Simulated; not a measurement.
## A basis-limit estimate, worked out

An elementary step of CH3F3OSi, closed shell (CH₃F₃OSi ([CH3][O][Si]([F])([F])[F]) → SiHF₃ ([F][SiH]([F])[F]) + CH₂O ([CH2][O]); bonds formed: Si1–H4; bonds broken: Si1–O2, C3–H4). “Start” is the structure reached by relaxing down from the saddle towards the reactants; PBE0-D4/def2-TZVP structures. The saddle:

```json
{"atom": "Si1", "x (Å)": "-0.9257", "y (Å)": "0.2723", "z (Å)": "-0.0238"}
{"atom": "O2", "x (Å)": "0.2853", "y (Å)": "-1.3305", "z (Å)": "-0.1919"}
{"atom": "C3", "x (Å)": "1.2195", "y (Å)": "-0.5112", "z (Å)": "0.0074"}
{"atom": "H4", "x (Å)": "0.4699", "y (Å)": "0.9114", "z (Å)": "0.2381"}
{"atom": "F5", "x (Å)": "-1.6197", "y (Å)": "-0.5172", "z (Å)": "1.1475"}
{"atom": "F6", "x (Å)": "-1.3379", "y (Å)": "-0.0065", "z (Å)": "-1.5175"}
{"atom": "F7", "x (Å)": "-1.6044", "y (Å)": "1.7078", "z (Å)": "0.1806"}
{"atom": "H8", "x (Å)": "1.7127", "y (Å)": "-0.4351", "z (Å)": "0.9906"}
{"atom": "H9", "x (Å)": "1.8002", "y (Å)": "-0.0910", "z (Å)": "-0.8309"}
```

Program: an electronic-structure code. Basis: def2-TZVPP and def2-QZVPP. Cores are frozen in the correlated methods.

Energies in eV:

| quantity | saddle | start |
| --- | --- | --- |
| Hartree–Fock, triple zeta (X = 3) | -19103.63725 | -19107.74813 |
| Hartree–Fock, quadruple zeta (X = 4) | -19104.45050 | -19108.57871 |
| MP2 correlation, X = 3 | -34.59877 | -34.30913 |
| MP2 correlation, X = 4 | -37.68906 | -37.39386 |
| CCSD(T) correlation, X = 3 | -36.18054 | -35.81662 |

Problem. Work out the barrier at the basis limit: extrapolate Hartree–Fock as E(X) = E∞ + A exp(−7.88 √X) and the MP2 correlation as E(X) = E∞ + B X^−2.97 (the exponents that Neese and Valeev fitted for def2-TZVPP and QZVPP), then add CCSD(T) − MP2 in triple zeta.

Solution. Each step is linear, so take the differences first (saddle − start): Hartree–Fock 4.11088 (X = 3) and 4.12821 (X = 4); MP2 correlation -0.28964 and -0.29520; CCSD(T) correlation -0.36392.
Two points give E∞ = E(4) + w [E(4) − E(3)], with w = 1/(exp(7.88 (2 − √3)) − 1) = 0.1377 for Hartree–Fock and w = 1/((4/3)^2.97 − 1) = 0.7407 for the correlation.
Hartree–Fock: 4.12821 + 0.1377 × 0.01733 = 4.1306 eV.
MP2 correlation: -0.29520 + 0.7407 × (-0.00556) = -0.2993 eV.
CCSD(T) − MP2: -0.36392 − (-0.28964) = -0.0743 eV.
Sum: 4.1306 + (-0.2993) + (-0.0743) = 3.7570 eV, or 86.64 kcal/mol. Plain CCSD(T) in triple zeta gives 3.7470 eV, so the larger basis shifts the result by 0.0100 eV.

The T1 diagnostic stays at or below 0.016.

Labels in which every atom is bracketed show which atoms are joined, not bond orders.

For scale, one of the runs: CCSD(T)/def2-TZVPP, 239 basis functions, launched by `dft run in.yaml --threads 8 --pin off --events-out ev --progress --plain --max-ram 19148MiB`. Time: 89 s of wall clock on 8 CPU threads of an Intel Xeon Platinum 8488C; the host was shared. Peak host memory: 5.1 GiB.
